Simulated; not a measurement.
acetate (C2H3O2), SMILES CC(=O)[O-], charge -1.

The structure is a stationary point at PBE0-D3(BJ)/def2-SVPD.

Two levels are set side by side: PBE/def2-SVPD and ωB97X-V/def2-SVPD. Energy differences of separate SCF runs at the same geometry; the states with an electron removed or added have multiplicity 2. Differences are taken from unrounded values.

```
quantity                           ωB97X-V
---------------------------------  -------
vertical ionisation energy (eV)       3.70
vertical singlet–triplet gap (eV)     5.68
```

Q: What does PBE give, and how far is it from ωB97X-V? (An estimate is asked for; the answer gives what the named calculation found.)

A: 
| quantity | PBE | PBE minus ωB97X-V |
|---|---|---|
| vertical ionisation energy (eV) | 3.32 | -0.38 |
| vertical singlet–triplet gap (eV) | 4.84 | -0.85 |
